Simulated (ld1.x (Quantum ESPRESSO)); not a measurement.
**Plane-wave convergence, PAW potential for Mg**

```json
{
 "Element": "magnesium",
 "Generator": "ld1.x (Quantum ESPRESSO) 7.5",
 "Type": "PAW",
 "Functional": "LDA (PZ)",
 "Relativity": "scalar-relativistic",
 "Frozen core": "[He]",
 "Valence charge": "10",
 "Reference configuration": "2s2 2p6 3s2 3p0",
 "Partial waves": "2s (bound): rcut 1.20, rcutus 1.40 bohr; 3s (bound): rcut 1.20, rcutus 1.40 bohr; 2p (bound): rcut 1.05, rcutus 1.15 bohr; 3p (bound, empty): rcut 1.05, rcutus 1.15 bohr; 3d channel at 0.45 Ry: rcut 1.10, rcutus 1.35 bohr",
 "Local potential": "all-electron potential smoothed inside 1.20 bohr (lloc = -1)",
 "Core correction": "a·sin(br)/r model core inside 1.05 bohr",
 "Augmentation charge": "PSQ, radius 1.00 bohr"
}
```

The pseudo-atom Hamiltonian at the reference potential is diagonalised in spherical Bessel functions j_l(qr) that vanish at 20 bohr, with q² up to the cutoff. All-electron valence levels (Ry): 2s -5.8273, 3s -0.3519, 2p -3.4335, 3p -0.1012.

Problem. How do the lowest levels (Ry) of each channel move with the cutoff, and are there ghosts?

Solution.

| cutoff (Ry) | s #1 | s #2 | s #3 | p #1 | p #2 | d #1 | f #1 | Σ f·Δε (mRy) |
| --- | --- | --- | --- | --- | --- | --- | --- | --- |
| 8 | -5.5204 | -0.2502 | 0.0171 | -1.4248 | -0.0305 | 0.0550 | 0.1095 | 12869.0 |
| 18 | -5.8078 | -0.2894 | 0.0119 | -2.8979 | -0.0705 | 0.0549 | 0.1095 | 3377.2 |
| 35 | -5.8268 | -0.3334 | 0.0063 | -3.3848 | -0.0874 | 0.0549 | 0.1095 | 329.8 |
| 55 | -5.8272 | -0.3515 | 0.0038 | -3.4307 | -0.0941 | 0.0549 | 0.1095 | 17.4 |
| 90 | -5.8273 | -0.3518 | 0.0038 | -3.4330 | -0.1009 | 0.0549 | 0.1095 | 2.6 |
| 140 | -5.8273 | -0.3519 | 0.0038 | -3.4334 | -0.1012 | 0.0549 | 0.1095 | 0.4 |
| 400 | -5.8273 | -0.3519 | 0.0038 | -3.4335 | -0.1012 | 0.0549 | 0.1095 | 0.0 |

Result: no extra level below or beside the all-electron valence levels (s, p, d, f tested); 10 mRy is reached at 60 Ry and 1 mRy at 110 Ry.

Test run stopped at test 4 of 9 (negative rho).

Time and hardware: the calculation behind this took 2.2 s on one thread (processor not recorded).
